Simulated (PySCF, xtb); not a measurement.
C2H3BF2O, SMILES CC(=O)B(F)F. Other conformers were not sampled.

Harmonic wavenumbers (cm⁻¹) from xtb with GFN2-xTB at its own minimum, in rising order: 14, 114, 125, 176, 327, 487, 540, 597, 662, 954, 963, 1098, 1266, 1304, 1351, 1438, 1440, 1746, 3020, 3028, 3052.

**Question.** What does PBE-D3(BJ)/def2-SVP run with PySCF give at its own minimum? (An estimate is asked for; the answer gives what the named calculation found.)

**Answer.** 25, 136, 166, 325, 332, 417, 534, 635, 671, 917, 951, 1100, 1287, 1329, 1371, 1381, 1426, 1730, 2962, 3042, 3100. Paired by order, the mean absolute difference is 32 cm⁻¹ and the zero-point energies are 33.9 and 34.1 kcal/mol.
